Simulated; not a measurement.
Values are calculated unless marked as measured or tabulated.
All-electron atom: the samarium ion Sm2+ in [Xe] 4f6. Level of theory: Dirac Kohn-Sham, relativistic LDA (MacDonald-Vosko exchange, VWN5 correlation), spin-unpolarised, spherical densities, finite nucleus; open shells fill j = l - 1/2 first; Fermi nuclear charge, rms radius 5.0819 fm (a radial shooting solver on a logarithmic mesh with Libxc functionals).

Normalised radial functions P(r) = r R(r) (large component), r in bohr:

| r | 4p3/2 | 5p1/2 |
|---|---|---|
| 0.001624 | 0.0038 | 0.0045 |
| 0.001876 | 0.0050 | 0.0054 |
| 0.002149 | 0.0064 | 0.0064 |
| 0.002482 | 0.0084 | 0.0077 |
| 0.002843 | 0.0108 | 0.0093 |
| 0.003284 | 0.0141 | 0.0112 |
| 0.003762 | 0.0181 | 0.0135 |
| 0.004345 | 0.0235 | 0.0165 |
| 0.004978 | 0.0301 | 0.0199 |
| 0.005749 | 0.0389 | 0.0243 |
| 0.006587 | 0.0493 | 0.0294 |
| 0.007607 | 0.0633 | 0.0360 |
| 0.008715 | 0.0796 | 0.0435 |
| 0.01006 | 0.1010 | 0.0530 |
| 0.01153 | 0.1257 | 0.0637 |
| 0.01332 | 0.1571 | 0.0769 |
| 0.01526 | 0.1925 | 0.0914 |
| 0.01762 | 0.2361 | 0.1087 |
| 0.02019 | 0.2831 | 0.1268 |
| 0.02331 | 0.3381 | 0.1473 |
| 0.02671 | 0.3935 | 0.1671 |
| 0.03085 | 0.4528 | 0.1871 |
| 0.03534 | 0.5051 | 0.2032 |
| 0.04081 | 0.5501 | 0.2147 |
| 0.04676 | 0.5749 | 0.2173 |
| 0.054 | 0.5728 | 0.2076 |
| 0.06187 | 0.5343 | 0.1834 |
| 0.07145 | 0.4455 | 0.1391 |
| 0.08186 | 0.3108 | 0.0788 |
| 0.09454 | 0.1152 | -0.0028 |
| 0.1083 | -0.1096 | -0.0909 |
| 0.1251 | -0.3672 | -0.1850 |
| 0.1433 | -0.5961 | -0.2606 |
| 0.1655 | -0.7780 | -0.3085 |
| 0.1896 | -0.8490 | -0.3076 |
| 0.219 | -0.7789 | -0.2461 |
| 0.2509 | -0.5601 | -0.1305 |
| 0.2898 | -0.1822 | 0.0384 |
| 0.332 | 0.2648 | 0.2137 |
| 0.3834 | 0.7530 | 0.3744 |
| 0.4392 | 1.1432 | 0.4617 |
| 0.5073 | 1.4046 | 0.4522 |
| 0.5812 | 1.4726 | 0.3357 |
| 0.6712 | 1.3650 | 0.1134 |
| 0.769 | 1.1414 | -0.1542 |
| 0.8881 | 0.8464 | -0.4466 |
| 1.017 | 0.5749 | -0.6832 |
| 1.175 | 0.3402 | -0.8521 |
| 1.346 | 0.1845 | -0.9163 |
| 1.555 | 0.0845 | -0.8860 |
| 1.781 | 0.0351 | -0.7835 |
| 2.057 | 0.0118 | -0.6281 |
| 2.357 | 0.0035 | -0.4675 |
| 2.722 | 0.0008 | -0.3105 |
| 3.118 | 0.0002 | -0.1910 |
| 3.601 | 0.0000 | -0.1015 |
| 4.126 | 0.0000 | -0.0494 |
| 4.765 | 0.0000 | -0.0199 |
| 5.459 | 0.0000 | -0.0072 |

4p3/2: eigenvalue -251.12 eV, 2 radial nodes at r = 0.102, 0.307 bohr, <r> = 0.624 bohr, 90 % of the charge inside 0.908 bohr. 5p1/2: eigenvalue -39.107 eV, 3 radial nodes at r = 0.0941, 0.281, 0.713 bohr, <r> = 1.59 bohr, 90 % of the charge inside 2.33 bohr.

The run behind this took 0.15 s on one thread (processor not recorded).
